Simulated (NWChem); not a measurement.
System: Si2H2, singlet; SMILES of its parts [SiH].[SiH]

```xyz
4

Si     0.1069     1.0498     0.3753
Si    -0.1069    -1.0498     0.3753
H      1.4241     1.7945     0.3747
H     -1.4241    -1.7945     0.3747
```
Atoms are numbered in this order, from 1.

Results from NWChem. Pople sets run with spherical d functions. Low-valent species are run as closed-shell singlets; no triplet was tried in these runs. Structure relaxed at the PBE-D3(BJ)/def2-SVP level. Static field.

Task: Taking PBE0/aug-cc-pVTZ as the yardstick, which of these has the fewest basis functions while keeping “isotropic polarisability (bohr³)” within 2 % of it: PBE0/aug-cc-pVDZ; PBE0/def2-TZVP; PBE0/6-31G*; PBE0/6-31+G*; PBE0/def2-SVPD; PBE0/def2-TZVPD; PBE0/Sadlej pVTZ; PBE0/def2-SVP?

Result: PBE0/aug-cc-pVDZ (a larger set in the list lies outside the tolerance).
```tsv
level	basis functions	isotropic polarisability (bohr³)	relative time (rough)
PBE0/6-31G*	40	63.5	1
PBE0/def2-SVP	46	64.6	1
PBE0/6-31+G*	48	70.1	1
PBE0/def2-SVPD	64	78.2	2
PBE0/aug-cc-pVDZ	72	81.1	5
PBE0/Sadlej pVTZ	82	81.8	4
PBE0/def2-TZVP	86	70.9	4
PBE0/def2-TZVPD	104	80.9	4
PBE0/aug-cc-pVTZ	146	81.9	20
```

The yardstick is one finite set, not the basis-set limit.
